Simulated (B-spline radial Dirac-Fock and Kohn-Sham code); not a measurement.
# X-ray scattering factor of Co⁺

System: cobalt as Co⁺, configuration [Ar] 3d6 4s2 (not the ground configuration).

Level of theory: relativistic Hartree-Fock (Dirac-Fock) wave functions, averaged over the configuration; a radial finite-basis atomic code. f₀ is the Fourier transform of the spherical electron density, S the Waller-Hartree incoherent function, and s = sin θ/λ. The electron scattering factor follows from the Mott-Bethe formula f_e = 0.023934 Å⁻¹·(Z − f₀)/s².

```csv
s (Å⁻¹),f₀,S,f_e (Å)
0,26.000,0.000,–
0.05,25.493,0.747,14.428
0.1,24.183,2.323,6.742
0.15,22.498,3.844,4.789
0.2,20.758,5.178,3.735
0.25,19.090,6.467,3.029
0.3,17.514,7.739,2.523
0.35,16.030,8.950,2.143
0.4,14.647,10.071,1.848
0.45,13.377,11.099,1.610
0.5,12.235,12.044,1.414
0.6,10.350,13.718,1.107
0.7,8.961,15.131,0.881
0.8,7.972,16.302,0.712
0.9,7.265,17.262,0.583
1,6.739,18.056,0.485
1.1,6.318,18.728,0.409
1.2,5.951,19.313,0.350
1.4,5.275,20.309,0.265
1.6,4.621,21.140,0.209
1.8,3.997,21.839,0.170
2,3.432,22.419,0.141
2.5,2.370,23.446,0.094
3,1.764,24.067,0.067
3.5,1.441,24.475,0.050
4,1.258,24.778,0.039
5,1.033,25.217,0.025
6,0.854,25.512,0.017
```

f₀ starts at the number of electrons, 26, and has fallen to half at s ≈ 0.47 Å⁻¹. The sum of ⟨r²⟩ over the electrons is 28.65 bohr². For an ion f_e diverges as s goes to zero, because of the net charge.

Values without a named source are computed, but for edge energies of neutral atoms, which are taken from tables.
